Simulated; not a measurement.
The berkelium ion Bk4+, 93 electrons, occupied as [Rn] 5f7.

Calculated with a radial shooting solver on a logarithmic mesh with Libxc functionals: Dirac Kohn-Sham, BLYP, spin-unpolarised, spherical densities, finite nucleus; open shells fill j = l - 1/2 first; Fermi nuclear charge, rms radius 5.82 fm (estimated from 0.836 A^(1/3) + 0.57 fm).

Energy parts (eV):
part                       energy
total                  -876142.45
kinetic                1104797.51
electron-nucleus      -2286691.36
Hartree                 320134.04
exchange-correlation    -14382.64

Orbitals (lengths in bohr, moments of r in powers of bohr; <r^-3> diverges for s and p1/2):
orbital  occ.  eigenvalue (eV)       <r^4>  <r^-3>   <1/r>
1s1/2       2        -131754.3   1.474e-07       -   135.0
2s1/2       2        -25151.98  0.00001943       -   34.58
2p1/2       2        -24333.32  0.00001088       -   34.61
2p3/2       4        -19336.18  0.00002259   42910   24.24
3s1/2       2        -6489.281   0.0006894       -   12.50
3p1/2       2        -6108.116   0.0005772       -   12.43
3p3/2       4        -4940.833   0.0009808   10900   9.677
3d3/2       4        -4335.646   0.0006119    1950   9.582
3d5/2       6        -4106.256   0.0007096    1452   9.059
4s1/2       2        -1736.353     0.01362       -   5.368
4p1/2       2        -1560.237     0.01364       -   5.262
4p3/2       4        -1247.787     0.02191    2961   4.319
4d3/2       4        -967.6113     0.02227   503.1   4.144
4d5/2       6        -911.2537     0.02529   363.9   3.960
4f5/2       6        -542.2214     0.02460   92.84   3.713
4f7/2       8        -526.8862     0.02613   86.25   3.644
5s1/2       2        -428.7299      0.2289       -   2.422
5p1/2       2        -357.2644      0.2672       -   2.312
5p3/2       4        -278.4032      0.4328   744.1   1.956
5d3/2       4        -173.2063      0.6811   107.5   1.739
5d5/2       6        -161.3937      0.7837   76.49   1.667
6s1/2       2         -96.4035       5.034       -   1.035
6p1/2       2         -74.4886       7.563       -  0.9306
6p3/2       4         -60.6130       13.21   126.1  0.7864
5f5/2       6         -47.5888       4.013   10.64   1.188
5f7/2       1         -45.9132       4.441   9.660   1.160

The highest occupied level is 5f7/2 at -45.913 eV. The electron density at the nucleus is 9.456e+06 e/bohr^3. Summed over all electrons, <r^2> = 45.85 bohr^2, which gives a Langevin (diamagnetic) susceptibility term of -36.3 x 10^-6 cm^3/mol.

Time and hardware: the calculation behind this took 0.18 s on one thread (processor not recorded).
